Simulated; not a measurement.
All-electron atom: Mt0.5+ in [Rn] 5f14 6d(up 3.5, down 3.5) 7s(up 1, down 0.5) (fractional occupations, a model configuration). Calculated with a radial shooting solver on a logarithmic mesh with Libxc functionals: scalar-relativistic Kohn-Sham, r2SCAN, spin-polarised, spherical densities, finite nucleus; meta-GGA in the generalised Kohn-Sham scheme; Fermi nuclear charge, rms radius 6.02 fm (estimated from 0.836 A^(1/3) + 0.57 fm).

Normalised radial functions P(r) = r R(r), r in bohr:

```
   r/bohr * 5f up, o 6d up, + 6d down (the largest magnitude, 1.24, reaches the edge; | marks zero, & curves that meet)
 0.002198                             &
 0.003003                             &
 0.004102                             &
 0.005604                             &
 0.007656                             &
  0.01046                             &
  0.01418                             &
  0.01937                             *&
  0.02646                             *&
  0.03614                             |*&
  0.04938                             | *o+
  0.06746                             |   &
  0.09216                             |  &    *
   0.1259                             &            *
    0.172                        +o   |              *
    0.235                        &    |           *
    0.321                            *&
   0.4386            *                |      &
   0.5992  *                          |      &
   0.8186    *                     &  |
    1.118              *&             |
    1.528           +o         *      |
    2.087              &            * |
    2.851                    &        *
    3.895                         &   *
    5.322                            &*
     7.27                             &
```

5f up: eigenvalue -54.979 eV, 1 radial node at r = 0.316 bohr, <r> = 0.775 bohr, 90 % of the charge inside 1.18 bohr. 6d up: eigenvalue -10.176 eV, 3 radial nodes at r = 0.123, 0.315, 0.752 bohr, <r> = 1.94 bohr, 90 % of the charge inside 2.99 bohr. 6d down: eigenvalue -9.889 eV, 3 radial nodes at r = 0.123, 0.315, 0.752 bohr, <r> = 1.93 bohr, 90 % of the charge inside 2.97 bohr.

Time and hardware: the run behind this needed 0.27 s of wall time on one thread (processor not recorded).
